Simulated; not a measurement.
One composition, many first guesses: WF3Cl3. Multiplicity 1 throughout.

Level of theory: B3LYP (VWN5)/def2-TZVP with def2 ECPs, restricted.

```json
[
 {"": "A", "start": "trigonal prismatic", "first stationary point": "first-order saddle (C3v; trigonal prismatic; against the end: sorted bond angles differing by up to 45°)", "final structure": "same bonds, octahedral, trans Cl/F, Cl/F, Cl/F; against C: sorted bond angles differing by up to 91°", "point group": "C3v", "ΔE (kcal/mol)": "1.5"},
 {"": "B", "start": "pentagonal pyramidal, F at the apex", "first stationary point": "minimum", "final structure": "same bonds, octahedral, trans Cl/F, Cl/F, Cl/F; against C: sorted bond angles differing by up to 91°", "point group": "C3v", "ΔE (kcal/mol)": "1.5"},
 {"": "C", "start": "octahedral, trans Cl/Cl, Cl/F, F/F", "first stationary point": "minimum", "final structure": "same bonds, octahedral, trans Cl/Cl, Cl/F, F/F", "point group": "C2v", "ΔE (kcal/mol)": "0.0"},
 {"": "D", "start": "octahedral, trans Cl/Cl, Cl/F, F/F", "first stationary point": "minimum", "final structure": "same bonds, octahedral, trans Cl/Cl, Cl/F, F/F", "point group": "C2v", "ΔE (kcal/mol)": "0.0"},
 {"": "E", "start": "trigonal prismatic", "first stationary point": "first-order saddle (C3v; trigonal prismatic; against the end: sorted bond angles differing by up to 45°)", "final structure": "same bonds, octahedral, trans Cl/F, Cl/F, Cl/F; against C: sorted bond angles differing by up to 91°", "point group": "C3v", "ΔE (kcal/mol)": "1.5"},
 {"": "F", "start": "pentagonal pyramidal, Cl at the apex", "first stationary point": "minimum", "final structure": "same bonds, octahedral, trans Cl/F, Cl/F, Cl/F; against C: sorted bond angles differing by up to 91°", "point group": "C3v", "ΔE (kcal/mol)": "1.5"}
]
```

A symmetric start tends to keep its symmetry and may stop on a saddle point; such points were followed down their imaginary modes. ΔE is the electronic energy of the final structure above the lowest one found. Bonds are judged by distance (1.2 times the sum of covalent radii, 1.32 for bridging hydrogen, 1.5 where pieces are held stiffly; atoms across a flat four-ring of two O, N, S or halogen bridges, and doubly bridged s-block atoms, are not joined). An optimiser finds the nearest stationary point, so a lower structure may exist.
Spin–orbit coupling is left out, which matters for heavy atoms.
